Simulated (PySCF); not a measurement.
Ranking problems on computed properties.

All species are isolated and taken at one optimised geometry, non-relativistic unless stated; the electronic structure was computed with PySCF and density fitting.

The conformers computed, where there is a choice (atom-mapped SMILES and torsion angles):
- `[CH2:1]=[CH:2][S:3][S:4][CH:5][O:6][CH3:7]`: C1–C2–S3–S4 2°, C2–S3–S4–C5 -97°, S3–S4–C5–O6 -118°, S4–C5–O6–C7 -2°
- `[CH2:1][O:2][C@@:3]1(/[CH:4]=[CH:5]/[O:6][CH3:7])[CH2:8][O:9]1`: C1–O2–C3–C4 169°, O2–C3–C4–C5 -152°, C4–C5–O6–C7 -1°
- `[CH2:1]=[C:2][S:3][S:4][CH2:5][O:6][CH3:7]`: C2–S3–S4–C5 4°, S3–S4–C5–O6 66°, S4–C5–O6–C7 67°
- `[CH3:1][O:2]/[CH:3]=[CH:4]/[C@@:5]1([O:6][CH3:7])[CH:8][O:9]1`: C1–O2–C3–C4 0°, C3–C4–C5–O6 138°, C4–C5–O6–C7 -66°
- `[CH3:1][CH:2]([CH3:3])[BH:4][NH2:5]`: C1–C2–B4–N5 -122°, H–N5–B4–C2 -179°, H–N5–B4–C2 0°
- `[F:1][C:2]([F:3])([F:4])[Se:5][SiH3:6]`: F1–C2–Se5–Si6 64°
- `[CH3:1][C@@H:2]([Cl:3])[C:4]1=[CH:5][C@:6]2([O:7][CH:8]=[O:9])[CH:10]=[CH:11][C@H:12]1[CH:13]=[CH:14]2`: C1–C2–C4–C5 -1°, C5–C6–O7–C8 61°, C6–O7–C8–O9 0°
- `[BH2:1][NH:2][CH2:3][CH2:4][CH3:5]`: B1–N2–C3–C4 -113°, N2–C3–C4–C5 -179°
- `[CH3:1][C:2](=[O:3])/[CH:4]=[C:5](/[O-:6])[CH2:7][CH2:8][OH:9]`: C1–C2–C4–C5 180°, C4–C5–C7–C8 -136°, C5–C7–C8–O9 -58°, H–O9–C8–C7 38°

The conformers of `C/C=C\O[CH]CC(=O)O` [doublet state] aren't listed.

Task: Rank by isotropic g value, highest first (unrestricted B3LYP/pcH-1, mean-field spin–orbit at GFN2-xTB geometries).
A. `C/C=C\O[CH]CC(=O)O` [radical]
B. `FC1=C[CH]OC1` [radical]
C. `C=[C]SSCOC` [radical]
D. `O(C)/C=C/[C@]1(OC1)O[CH2]` [radical]
E. `CO/C=C/[C@@]1(OC)[CH]O1` [radical]
F. `C=CSS[CH]OC` [radical]

Result: C (2.00866), B (2.00368), D (2.00339), E (2.00324), A (2.00307), F (2.00287).

Task: Give the two extremes of that set as shifts from the free-electron value 2.002319.

Result: `C=CSS[CH]OC` [doublet state]: +550 ppm; `C=[C]SSCOC` [doublet state]: +6340 ppm.

Task: Rank by electronic spatial extent ⟨r²⟩ about the centre of nuclear charge, highest first (CAM-B3LYP/def2-SVPD at PBE0-D3(BJ)/def2-SVP geometries).
A. `NBC(C)C`
B. `BNCCC`
C. `FC(F)([Se][SiH3])F`
D. `C[C@@H](Cl)C1=C[C@]2(OC=O)C=C[C@H]1C=C2`

Result: D (3015 bohr²), C (999 bohr²), B (624 bohr²), A (552 bohr²).

Task: Rank by lowest triplet excitation (Tamm–Dancoff), highest first (TDA CAM-B3LYP/def2-SVPD at PBE0-D3(BJ)/def2-SVP geometries).
A. `BNCCC`
B. `FC(F)(F)[Se][SiH3]`
C. `CC(C)BN`
D. `C[C@@H](Cl)C1=C[C@]2(OC=O)C=C[C@H]1C=C2`

Result: C (6.52 eV), A (5.69 eV), B (4.43 eV), D (3.56 eV).

Task: Rank by smallest rotational constant, highest first (GFN2-xTB).
A. `CC(=O)/C=C(/[O-])CCO`
B. `FC1=C[CH]OC1` [radical]
C. `C=[C]SSCOC` [radical]
D. `C=CSS[CH]OC` [radical]

Result: B (2.429 GHz), C (1.025 GHz), D (0.837 GHz), A (0.721 GHz).

Task: Rank by HOMO energy, highest first (CAM-B3LYP/def2-SVPD at PBE0-D3(BJ)/def2-SVP geometries).
A. `BNCCC`
B. `C[C@@H](Cl)C1=C[C@]2(OC=O)C=C[C@H]1C=C2`
C. `FC(F)(F)[Se][SiH3]`
D. `CC(C)BN`

Result: B (-7.82 eV), C (-8.82 eV), A (-9.23 eV), D (-9.38 eV).

Task: Give the two extremes of that set in hartree.

Result: `CC(C)BN`: -0.345 Eh; `C[C@@H](Cl)C1=C[C@]2(OC=O)C=C[C@H]1C=C2`: -0.287 Eh.

Task: Rank by lowest singlet excitation, lowest first (TDDFT CAM-B3LYP/def2-SVPD at PBE0-D3(BJ)/def2-SVP geometries).
A. `C(F)([Se][SiH3])(F)F`
B. `C[C@@H](Cl)C1=C[C@]2(OC=O)C=C[C@H]1C=C2`
C. `BNCCC`
D. `CC(C)BN`

Result: A (4.97 eV), B (5.10 eV), D (7.02 eV), C (7.24 eV).

Task: Give the two extremes of that set as wavelengths.

Result: `FC(F)(F)[Se][SiH3]`: 250 nm; `BNCCC`: 171 nm.

Cost: 11 timed runs behind this (inputs of 9 to 25 atoms) needed 22 s to 3.1 min of wall time each (median 88 s), on 1 to 2 threads of various Arm Neoverse and Intel Xeon processors. The hosts were shared, so the times are rough.
